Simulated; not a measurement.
Species: the holmium ion Ho3+. Configuration: [Xe] 4f9 5d1 (not the ground configuration).

Method: non-relativistic Kohn-Sham, PBE, spin-polarised, spherical densities, point nucleus; open shells are filled with parallel spins first (spin-orbit coupling, left out, can overturn this in heavy ions); relativity is left out, which matters for an element this heavy; computed with a radial shooting solver on a logarithmic mesh with Libxc functionals.

Energy parts (Ry):
| part | energy |
|---|---|
| total | -24133.0715 |
| kinetic | 24126.2912 |
| electron-nucleus | -57184.7569 |
| Hartree | 9440.7161 |
| exchange-correlation | -515.3219 |

Orbitals (lengths in bohr, moments of r in powers of bohr; r(90%) holds 90 % of the orbital's charge):
| orbital | occ. | eigenvalue (Ry) | r(90%) | <r> | <1/r> |
|---|---|---|---|---|---|
| 1s up | 1 | -3810.316 | 0.0402 | 0.02263 | 66.46 |
| 1s down | 1 | -3810.316 | 0.0402 | 0.02263 | 66.46 |
| 2s up | 1 | -615.0276 | 0.147 | 0.09611 | 15.49 |
| 2s down | 1 | -615.0170 | 0.147 | 0.09611 | 15.49 |
| 2p up | 3 | -586.6942 | 0.132 | 0.08144 | 15.52 |
| 2p down | 3 | -586.6875 | 0.132 | 0.08144 | 15.52 |
| 3s up | 1 | -139.0492 | 0.360 | 0.2468 | 5.879 |
| 3s down | 1 | -138.8379 | 0.360 | 0.2466 | 5.884 |
| 3p up | 3 | -126.2703 | 0.353 | 0.2366 | 5.822 |
| 3p down | 3 | -126.0783 | 0.352 | 0.2364 | 5.827 |
| 3d up | 5 | -102.4500 | 0.325 | 0.2092 | 5.728 |
| 3d down | 5 | -102.3113 | 0.324 | 0.2090 | 5.733 |
| 4s up | 1 | -29.36130 | 0.794 | 0.5537 | 2.522 |
| 4s down | 1 | -29.00230 | 0.794 | 0.5540 | 2.519 |
| 4p up | 3 | -24.25624 | 0.820 | 0.5648 | 2.429 |
| 4p down | 3 | -23.89898 | 0.821 | 0.5653 | 2.426 |
| 4d up | 5 | -15.09043 | 0.887 | 0.5922 | 2.228 |
| 4d down | 5 | -14.73611 | 0.889 | 0.5933 | 2.223 |
| 4f up | 7 | -3.64369 | 1.19 | 0.7173 | 1.770 |
| 4f down | 2 | -3.30906 | 1.23 | 0.7309 | 1.749 |
| 5s up | 1 | -5.64178 | 1.89 | 1.316 | 0.9973 |
| 5s down | 1 | -5.47222 | 1.90 | 1.328 | 0.9868 |
| 5p up | 3 | -4.19647 | 2.11 | 1.455 | 0.8940 |
| 5p down | 3 | -4.04773 | 2.14 | 1.470 | 0.8828 |
| 5d up | 1 | -2.07108 | 2.96 | 1.964 | 0.6512 |
| 5d down | 0 | -1.96689 | 3.01 | 1.999 | 0.6382 |

The highest occupied level is 5d up at -28.179 eV. The electron density at the nucleus is 2.145e+05 e/bohr^3.

Timing: the calculation behind this took 0.24 s on one thread (processor not recorded).
